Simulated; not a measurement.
All-electron atom: Rh4+ in [Kr] 4d4.75 4f0.25 (fractional occupations, a model configuration).

Calculated with a radial shooting solver on a logarithmic mesh with Libxc functionals: Dirac Kohn-Sham, exchange-only PBE, spin-unpolarised, spherical densities, finite nucleus; open shells are shared between the two j in proportion to 2j + 1; Fermi nuclear charge, rms radius 4.4945 fm.

Energy parts (eV):
total: -130030.488
kinetic: 135622.630
electron-nucleus: -312647.266
Hartree: 50661.317
exchange: -3667.169

Orbitals (lengths in bohr, moments of r in powers of bohr; <r^-3> diverges for s and p1/2):
| orbital | occ. | eigenvalue (eV) | <r> | <r^2> | <r^-3> |
|---|---|---|---|---|---|
| 1s1/2 | 2 | -23082.03 | 0.03263 | 0.001438 | - |
| 2s1/2 | 2 | -3393.275 | 0.1416 | 0.02368 | - |
| 2p1/2 | 2 | -3146.016 | 0.1203 | 0.01777 | - |
| 2p3/2 | 4 | -3001.379 | 0.1252 | 0.01911 | 3021 |
| 3s1/2 | 2 | -651.3143 | 0.3904 | 0.1746 | - |
| 3p1/2 | 2 | -554.5732 | 0.3830 | 0.1707 | - |
| 3p3/2 | 4 | -529.6706 | 0.3937 | 0.1802 | 528.2 |
| 3d3/2 | 4 | -358.4341 | 0.3681 | 0.1620 | 79.75 |
| 3d5/2 | 6 | -353.5182 | 0.3716 | 0.1650 | 75.47 |
| 4s1/2 | 2 | -135.3440 | 0.9648 | 1.052 | - |
| 4p1/2 | 2 | -105.3601 | 1.032 | 1.213 | - |
| 4p3/2 | 4 | -101.2133 | 1.058 | 1.277 | 88.19 |
| 4d3/2 | 1.9 | -55.0791 | 1.299 | 1.972 | 9.008 |
| 4d5/2 | 2.85 | -54.5357 | 1.310 | 2.005 | 8.488 |
| 5s1/2 | 0 | -40.9340 | 2.314 | 5.976 | - |
| 5p1/2 | 0 | -33.3893 | 2.599 | 7.549 | - |
| 5p3/2 | 0 | -32.7128 | 2.650 | 7.848 | 14.52 |
| 4f5/2 | 0.107143 | -18.8559 | 2.937 | 10.14 | 0.1890 |
| 4f7/2 | 0.142857 | -18.8493 | 2.940 | 10.16 | 0.1878 |

The highest occupied level is 4f7/2 at -18.849 eV. The configuration is held as typed, so some empty levels lie below it. The density falls to 0.001 e/bohr^3 at r = 3.20 bohr. The electron density at the nucleus is 1.21e+05 e/bohr^3.

Run on one thread of a shared host, so times are rough (Arm Neoverse N1): 0.18 s of CPU time, 0.18 s wall, 15 iterations on 2189 mesh points.
